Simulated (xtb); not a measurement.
Someone meant to run GFN2-xTB with ALPB(water) (xtb) on HFSi, charge -1, doublet, geometry from GFN2-xTB (a state made from the parent by changing its charge; the spin is typed, not shown lowest).

The xtb input:
```
$ xtb mol.xyz --gfn 2 --chrg -1 --uhf 1 --alpb water --json

# file mol.xyz
3

Sl   -0.27983490   -0.36846220    0.50524387
H    -0.94901606   -1.24964024   -0.61977469
F     0.54074497    0.71201233   -0.71707105
```

The log (banner, timings and long lists left out):

```
########################################################################
[ERROR] Program stopped due to fatal error
-2- reading geometry input 'mol.xyz' failed
-1- Error: Cannot map symbol to atomic number
 --> mol.xyz:3:1-2
  |
3 | Sl   -0.27983490   -0.36846220    0.50524387
  | ^^ unknown element
  |
########################################################################
```

Why isn't this the intended calculation, and what should change?

The element symbol of atom 1 was typed as Sl. The program stops before any SCF cycle: `-1- Error: Cannot map symbol to atomic number`. Mend: type Si.
```diff
-Sl   -0.27983490   -0.36846220    0.50524387
+Si    -0.27983490    -0.36846220     0.50524387
```
The mended run converges to -7.18291 Eh.
